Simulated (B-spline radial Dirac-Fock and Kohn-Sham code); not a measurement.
Db⁴⁺: photoemission with 600 eV photons

System: Db⁴⁺, configuration 1s2 2s2 2p6 3s2 3p6 3d10 4s2 4p6 4d10 4f14 5s2 5p6 5d10 5f14 6s2 6p6 6d1 (predicted ground configuration).

Method: independent-particle photoionisation in a Dirac-Hartree-Slater potential with a Latter tail, all multipoles, thresholds from Dirac-Fock ΔSCF. Computed with a radial atomic solver. The asymmetry parameter β is from the dipole term alone. Kinetic energies are from the vacuum level. Open shells are spread statistically over j, without multiplet splitting.

The last column is dσ/dΩ = σ/(4π) · [1 + β P₂(cos θ)] at θ = 0° from the polarisation vector of linearly polarised light.

```tsv
subshell	electrons	binding (eV)	kinetic (eV)	σ (kb)	β	dσ/dΩ (kb/sr)
5p1/2	2	526.0	73.96	44.1	1.08	7.29
5p3/2	4	393.1	206.9	144	-0.29	8.15
5d3/2	4	252.7	347.3	91.8	-0.68	2.34
5d5/2	6	233.0	367.0	169	-0.02	13.2
5f5/2	6	71.79	528.2	226	0.32	23.8
5f7/2	8	68.54	531.5	?	?	?
6s	2	135.0	465.0	10.6	0.37	1.15
6p1/2	2	102.0	498.0	7.18	0.01	0.579
6p3/2	4	77.22	522.8	29.0	0.30	2.99
6d3/2	0.4	43.58	556.4	1.35	-0.22	0.0843
6d5/2	0.6	42.20	557.8	2.34	0.44	0.268
```

Q: What are σ and β for 5f7/2?

A: σ = 305 kb, the largest of all subshells and 30 % of the total, and β = 0.41, which gives dσ/dΩ = 34.3 kb/sr.
